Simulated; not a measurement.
Reactions of CH6Cl2GeSi, SMILES `[CH3][Ge]([SiH3])([Cl])[Cl]`.

Calculated with an electronic-structure code (gas phase, PBE0-D4/def2-TZVP geometries, no zero-point term in ΔE). CCSD(T)/CBS adds triple-zeta CCSD(T) − MP2 to the extrapolated MP2 energy (def2 sets, frozen cores). This one scheme is used for every species. DFT in def2-TZVPP. Elements past krypton have def2 core potentials. For Ge, In outer-core shells are correlated without core-valence functions, which leaves a few kJ/mol of doubt a bond. Scalar relativity is left out up to krypton. Each species was taken in one conformer, which may not be the lowest.

| reaction | PBE0-D4 (eV) |
| --- | --- |
| `[CH3][Ge]([SiH3])([Cl])[Cl]` + `CCBS` → `CCBS[SiH3]` + `[CH3][GeH]([Cl])[Cl]` | -0.25 |
| `[CH3][Ge]([SiH3])([Cl])[Cl]` + `O[SiH2]N[SiH3]` → `[SiH3]N[SiH2]O[SiH3]` + `[CH3][GeH]([Cl])[Cl]` | -0.73 |
| `[CH3][Ge]([SiH3])([Cl])[Cl]` + H₂ → `[CH3][GeH]([SiH3])[Cl]` + HCl | 0.68 |
| `[CH3][Ge]([SiH3])([Cl])[Cl]` + `[OH][In]([OH])[OH]` → `[OH][In]([OH])[O][SiH3]` + `[CH3][GeH]([Cl])[Cl]` | -0.65 |
| `[CH3][Ge]([SiH3])([Cl])[Cl]` + `C1=NC1` → `[CH3][GeH]([Cl])[Cl]` + `[SiH3]C1=NC1` | 0.11 |
| `[CH3][Ge]([SiH3])([Cl])[Cl]` → `[CH3][GeH]([Cl])[Cl]` + `[SiH2]` | 2.85 |
| `[CH3][Ge]([SiH3])([Cl])[Cl]` → `[CH3][Ge][Cl]` + `[SiH3]Cl` | 1.34 |
| `[CH3][Ge]([SiH3])([Cl])[Cl]` + HCl → `[CH3][Ge]([Cl])([Cl])[Cl]` + SiH₄ | -0.52 |
| `[CH3][Ge]([SiH3])([Cl])[Cl]` + `FC1=CB1` → `FC1=CB1[SiH3]` + `[CH3][GeH]([Cl])[Cl]` | 0.25 |

Q: Give the CCSD(T)/CBS values in the same order. (An estimate is asked.)

A: The calculation gave: -0.30, -0.86, 0.68, -0.82, 0.05, 2.67, 1.18, -0.55, 0.24 eV.

Largest T1 diagnostic: 0.017, for `[OH][In]([OH])[OH]`.

Wall times of runs on species here (2 to 14 atoms): PBE0-D4/def2-TZVPP single point (20 runs), 0.05 to 5.5 s each on 2 to 4 threads, plus one NVIDIA H100 GPU for 2 of the runs; PBE0-D4/def2-TZVP vibrational analysis (18 runs), 0.15 s to 4.6 min each on 2 to 4 threads, plus one NVIDIA H100 GPU for one of the runs. They ran on various AMD EPYC, Arm Neoverse and Intel Xeon processors (where recorded). Some hosts and some GPUs were shared with other jobs. The program was a development build.
